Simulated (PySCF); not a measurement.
# How methods differ on the ionisation energy of No⁸⁷⁺

No⁸⁷⁺ [Ne] 3s2 3p3 [3p1/2^2 3p3/2^1, M_J = 3/2] → No⁸⁸⁺ [Ne] 3s2 3p2 [3p1/2^2, M_J = 0], as a difference of total energies. Calculation: PySCF 2.14, in an uncontracted even-tempered set (17 s from 39 bohr⁻², ratio 2.4; 15 p from 51 bohr⁻², ratio 2.4; 4 d from 170 bohr⁻², ratio 2.6; 4 f from 250 bohr⁻², ratio 2.6); the two-component X2C-1e Hamiltonian. Correlated levels: 1s2 frozen; the 50 highest virtual spinors dropped. "Screened" scales the spin-orbit matrix elements by Boettger's factors to mimic the two-electron term; Breit and QED terms are absent.

```csv
method,ionisation energy (eV)
GHF (spin-free),13471.1
GMP2 (spin-free),13471.9
GHF (screened spin-orbit),12986.5
GMP2 (screened spin-orbit),12987.4
```

Breit and QED terms and the two-electron picture change are absent.

The spin-free rows relax to the high-spin LS determinant and lack the spin-orbit shift.

The labels give the starting determinants; with spin-orbit coupling the two ends relaxed to ⟨J²⟩ = 3.75, ⟨L²⟩ = 2.76, ⟨S²⟩ = 1.55 and ⟨J²⟩ = 0.00, ⟨L²⟩ = 1.41, ⟨S²⟩ = 1.41.

For comparison: 12980 ± 250 eV (theoretical estimate listed by NIST; NIST Atomic Spectra Database, ionization energies).
